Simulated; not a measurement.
Md XLIV, 58 electrons, occupied as [Kr] 4d10 4f12.

All-electron calculation, Dirac Kohn-Sham, LB94 model potential, spin-unpolarised, spherical densities, finite nucleus; open shells fill j = l - 1/2 first; Fermi nuclear charge, rms radius 5.89 fm (estimated from 0.836 A^(1/3) + 0.57 fm). Program: a radial shooting solver on a logarithmic mesh with Libxc functionals.

Energy parts (eV):
| part | energy |
|---|---|
| kinetic | 1235419.23 |
| electron-nucleus | -2411505.19 |
| Hartree | 243734.20 |
(The LB94 potential has no energy functional, so no total or exchange-correlation energy is given.)

Orbitals (lengths in bohr, moments of r in powers of bohr; <r^-3> diverges for s and p1/2):
orbital,occ.,eigenvalue (eV),<r^-3>
1s1/2,2,-147906.4,-
2s1/2,2,-30032.30,-
2p1/2,2,-29183.88,-
2p3/2,4,-22974.55,50220
3s1/2,2,-9010.757,-
3p1/2,2,-8608.421,-
3p3/2,4,-7135.383,13080
3d3/2,4,-6497.224,2355
3d5/2,6,-6215.260,1704
4s1/2,2,-3532.956,-
4p1/2,2,-3344.098,-
4p3/2,4,-2925.070,3809
4d3/2,4,-2624.977,670.2
4d5/2,6,-2548.648,471.6
4f5/2,6,-2160.804,127.7
4f7/2,6,-2138.212,118.2

The highest occupied level is 4f7/2 at -2138.2 eV. The electron density at the nucleus is 1.326e+07 e/bohr^3.

Cost: the run behind this took 0.13 s of wall time on one thread (processor not recorded).
